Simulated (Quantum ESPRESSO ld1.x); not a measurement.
The numbers below are computed, except where a source is named.
Ionisation ladder of californium, from Cf66+ to Cf87+. Each ion is in the ground configuration listed by NIST, and IE = E(next ion) - E(this ion). Code: ld1.x of Quantum ESPRESSO 7.5. Model: scalar-relativistic Kohn-Sham, revPBE, spin-unpolarised, spherical densities, point nucleus.

[
 {"species": "Cf66+", "configuration": "[Ar] 3d10 4s2 4p2", "E (hartree)": "-29065.379", "IE, Delta-SCF (eV)": "4778.4", "-e(HOMO) (eV)": "4740.3", "HOMO": "4p", "<r> HOMO (bohr)": "0.274", "IE, NIST (eV)": "5100", "kind": "theory", "error (eV)": "-321.6"},
 {"species": "Cf67+", "configuration": "[Ar] 3d10 4s2 4p1", "E (hartree)": "-28889.775", "IE, Delta-SCF (eV)": "4861.7", "-e(HOMO) (eV)": "4823.6", "HOMO": "4p", "<r> HOMO (bohr)": "0.273", "IE, NIST (eV)": "5190", "kind": "theory", "error (eV)": "-328.3"},
 {"species": "Cf68+", "configuration": "[Ar] 3d10 4s2", "E (hartree)": "-28711.111", "IE, Delta-SCF (eV)": "5467.1", "-e(HOMO) (eV)": "5426.5", "HOMO": "4s", "<r> HOMO (bohr)": "0.259", "IE, NIST (eV)": "5430", "kind": "theory", "error (eV)": "+37.1"},
 {"species": "Cf69+", "configuration": "[Ar] 3d10 4s1", "E (hartree)": "-28510.198", "IE, Delta-SCF (eV)": "5556.2", "-e(HOMO) (eV)": "5514.4", "HOMO": "4s", "<r> HOMO (bohr)": "0.258", "IE, NIST (eV)": "5520", "kind": "theory", "error (eV)": "+36.2"},
 {"species": "Cf70+", "configuration": "[Ar] 3d10", "E (hartree)": "-28306.012", "IE, Delta-SCF (eV)": "8838.3", "-e(HOMO) (eV)": "8750.8", "HOMO": "3d", "<r> HOMO (bohr)": "0.123", "IE, NIST (eV)": "8730", "kind": "theory", "error (eV)": "+108.3"},
 {"species": "Cf71+", "configuration": "[Ar] 3d9", "E (hartree)": "-27981.212", "IE, Delta-SCF (eV)": "9026.4", "-e(HOMO) (eV)": "8938.3", "HOMO": "3d", "<r> HOMO (bohr)": "0.123", "IE, NIST (eV)": "8900", "kind": "theory", "error (eV)": "+126.4"},
 {"species": "Cf72+", "configuration": "[Ar] 3d8", "E (hartree)": "-27649.496", "IE, Delta-SCF (eV)": "9216.1", "-e(HOMO) (eV)": "9127.2", "HOMO": "3d", "<r> HOMO (bohr)": "0.122", "IE, NIST (eV)": "9090", "kind": "theory", "error (eV)": "+126.1"},
 {"species": "Cf73+", "configuration": "[Ar] 3d7", "E (hartree)": "-27310.811", "IE, Delta-SCF (eV)": "9407.2", "-e(HOMO) (eV)": "9317.6", "HOMO": "3d", "<r> HOMO (bohr)": "0.121", "IE, NIST (eV)": "9290", "kind": "theory", "error (eV)": "+117.2"},
 {"species": "Cf74+", "configuration": "[Ar] 3d6", "E (hartree)": "-26965.103", "IE, Delta-SCF (eV)": "9599.7", "-e(HOMO) (eV)": "9509.4", "HOMO": "3d", "<r> HOMO (bohr)": "0.121", "IE, NIST (eV)": "9480", "kind": "theory", "error (eV)": "+119.7"},
 {"species": "Cf75+", "configuration": "[Ar] 3d5", "E (hartree)": "-26612.320", "IE, Delta-SCF (eV)": "9793.6", "-e(HOMO) (eV)": "9702.5", "HOMO": "3d", "<r> HOMO (bohr)": "0.120", "IE, NIST (eV)": "9660", "kind": "theory", "error (eV)": "+133.6"},
 {"species": "Cf76+", "configuration": "[Ar] 3d4", "E (hartree)": "-26252.412", "IE, Delta-SCF (eV)": "9988.8", "-e(HOMO) (eV)": "9897.1", "HOMO": "3d", "<r> HOMO (bohr)": "0.119", "IE, NIST (eV)": "10140", "kind": "theory", "error (eV)": "-151.2"},
 {"species": "Cf77+", "configuration": "[Ar] 3d3", "E (hartree)": "-25885.330", "IE, Delta-SCF (eV)": "10185.4", "-e(HOMO) (eV)": "10093.0", "HOMO": "3d", "<r> HOMO (bohr)": "0.119", "IE, NIST (eV)": "10330", "kind": "theory", "error (eV)": "-144.6"},
 {"species": "Cf78+", "configuration": "[Ar] 3d2", "E (hartree)": "-25511.024", "IE, Delta-SCF (eV)": "10383.2", "-e(HOMO) (eV)": "10290.1", "HOMO": "3d", "<r> HOMO (bohr)": "0.118", "IE, NIST (eV)": "10550", "kind": "theory", "error (eV)": "-166.8"},
 {"species": "Cf79+", "configuration": "[Ar] 3d1", "E (hartree)": "-25129.451", "IE, Delta-SCF (eV)": "10582.1", "-e(HOMO) (eV)": "10488.5", "HOMO": "3d", "<r> HOMO (bohr)": "0.118", "IE, NIST (eV)": "10740", "kind": "theory", "error (eV)": "-157.9"},
 {"species": "Cf80+", "configuration": "[Ar]", "E (hartree)": "-24740.565", "IE, Delta-SCF (eV)": "11666.3", "-e(HOMO) (eV)": "11585.9", "HOMO": "3p", "<r> HOMO (bohr)": "0.131", "IE, NIST (eV)": "11300", "kind": "theory", "error (eV)": "+366.3"},
 {"species": "Cf81+", "configuration": "[Ne] 3s2 3p5", "E (hartree)": "-24311.838", "IE, Delta-SCF (eV)": "11846.0", "-e(HOMO) (eV)": "11765.0", "HOMO": "3p", "<r> HOMO (bohr)": "0.130", "IE, NIST (eV)": "11470", "kind": "theory", "error (eV)": "+376.0"},
 {"species": "Cf82+", "configuration": "[Ne] 3s2 3p4", "E (hartree)": "-23876.504", "IE, Delta-SCF (eV)": "12026.1", "-e(HOMO) (eV)": "11944.5", "HOMO": "3p", "<r> HOMO (bohr)": "0.130", "IE, NIST (eV)": "11650", "kind": "theory", "error (eV)": "+376.1"},
 {"species": "Cf83+", "configuration": "[Ne] 3s2 3p3", "E (hartree)": "-23434.552", "IE, Delta-SCF (eV)": "12206.3", "-e(HOMO) (eV)": "12124.2", "HOMO": "3p", "<r> HOMO (bohr)": "0.129", "IE, NIST (eV)": "11820", "kind": "theory", "error (eV)": "+386.3"},
 {"species": "Cf84+", "configuration": "[Ne] 3s2 3p2", "E (hartree)": "-22985.979", "IE, Delta-SCF (eV)": "12386.2", "-e(HOMO) (eV)": "12303.8", "HOMO": "3p", "<r> HOMO (bohr)": "0.129", "IE, NIST (eV)": "13450", "kind": "theory", "error (eV)": "-1063.8"},
 {"species": "Cf85+", "configuration": "[Ne] 3s2 3p1", "E (hartree)": "-22530.794", "IE, Delta-SCF (eV)": "12565.3", "-e(HOMO) (eV)": "12482.9", "HOMO": "3p", "<r> HOMO (bohr)": "0.128", "IE, NIST (eV)": "13660", "kind": "theory", "error (eV)": "-1094.7"},
 {"species": "Cf86+", "configuration": "[Ne] 3s2", "E (hartree)": "-22069.027", "IE, Delta-SCF (eV)": "14164.9", "-e(HOMO) (eV)": "14081.1", "HOMO": "3s", "<r> HOMO (bohr)": "0.125", "IE, NIST (eV)": "14080", "kind": "theory", "error (eV)": "+84.9"},
 {"species": "Cf87+", "configuration": "[Ne] 3s1", "E (hartree)": "-21548.478", "IE, Delta-SCF (eV)": "14346.2", "-e(HOMO) (eV)": "14260.2", "HOMO": "3s", "<r> HOMO (bohr)": "0.125", "IE, NIST (eV)": "14280", "kind": "theory", "error (eV)": "+66.2"}
]

Reference values: NIST Atomic Spectra Database (exp. = measured, semi-emp. = semi-empirical, theory = theoretical value adopted there). The ionisation energy per charge of the ion left behind rises most, in proportion, at Cf70+ ([Ar] 3d10), from 79.374 to 124.48 eV. Spin polarisation and multiplet splitting are left out, so open shells lie too high by an amount that depends on their filling. Spin-orbit splitting is averaged out at the scalar-relativistic level.

Beside tabulated values, note that spin-unpolarised runs miss the spin-polarisation part of the exchange energy of open shells, and scalar-relativistic runs lack spin-orbit coupling.

Timing: 23 timed runs behind this needed 0.64 to 1.3 s of wall time each (median 0.76 s), on one thread of Intel Xeon at 2.6 GHz. The hosts were shared with other jobs.
